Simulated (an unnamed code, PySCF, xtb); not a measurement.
Reaction R1 + R2 → 2 P1, each structure at its B3LYP-D3(BJ)/def2-SVP stationary point, reached from a drawn start (curvature not checked).
R1, H6O7Si2 (SMILES O[Si](O)(O)O[Si](O)(O)O) (charge 0, multiplicity 1):
```xyz
15

O      2.890     0.486     0.417
Si     1.446    -0.308     0.506
O      1.415    -1.444    -0.688
O      1.277    -0.886     2.038
O      0.155     0.715     0.282
Si    -1.366     0.520    -0.297
O     -1.797     1.882    -1.120
O     -1.279    -0.855    -1.237
O     -2.538     0.218     0.815
H      3.292     0.496    -0.459
H      0.524    -1.572    -1.060
H      2.058    -1.307     2.416
H     -1.071     2.389    -1.502
H     -2.113    -1.311    -1.405
H     -2.891     0.977     1.293
```
R2, B2H4O5 (SMILES OB(O)OB(O)O) (charge 0, multiplicity 1):
| atom | x (Å) | y (Å) | z (Å) |
|---|---|---|---|
| O | -1.0806 | -0.1053 | -1.4839 |
| B | -0.7976 | -0.7905 | -0.3334 |
| O | -1.5827 | -1.7746 | 0.2037 |
| O | 0.3728 | -0.5205 | 0.3171 |
| B | 1.0256 | 0.6574 | 0.5547 |
| O | 2.3710 | 0.6536 | 0.8079 |
| O | 0.3384 | 1.8332 | 0.5842 |
| H | -1.9249 | -0.3146 | -1.8960 |
| H | -2.3809 | -1.9797 | -0.2934 |
| H | 2.7387 | -0.2374 | 0.7623 |
| H | 0.9201 | 2.5785 | 0.7766 |
P1: BH5O6Si (SMILES OB(O)O[Si](O)(O)O), charge 0, multiplicity 1.

P less R. No zero-point or thermal terms. One arrangement of each flexible species, with no search for the lowest.

Cores are frozen in the correlated methods. CBS: X⁻³ extrapolation of the correlation energy, Hartree–Fock from the larger set.

Run with the unnamed code (Gaussian orbitals); PySCF for the D3/D4 terms; xtb for the GFN methods. No computed number here is a measurement.

```csv
level,reaction energy (kcal/mol)
GFN1-xTB,-1.48
PBE-D3(BJ)/def2-TZVPP,3.26
BLYP-D3(BJ)/def2-TZVPP,3.54
B3LYP-D4/def2-TZVPP,3.60
PBE0/def2-TZVPP,3.42
MP2/cc-pV(D+d)Z,4.00
MP2/cc-pV(T+d)Z,3.26
MP2/cc-pV(Q+d)Z,___
"MP2/CBS(cc-pV(T+d)Z, cc-pV(Q+d)Z)",___
```

Question: What belongs in the gaps?

Answer: 
- MP2/cc-pV(Q+d)Z, reaction energy (kcal/mol): 3.24
- MP2/CBS(cc-pV(T+d)Z, cc-pV(Q+d)Z), reaction energy (kcal/mol): 3.20

The unnamed code is a program for electronic structure.
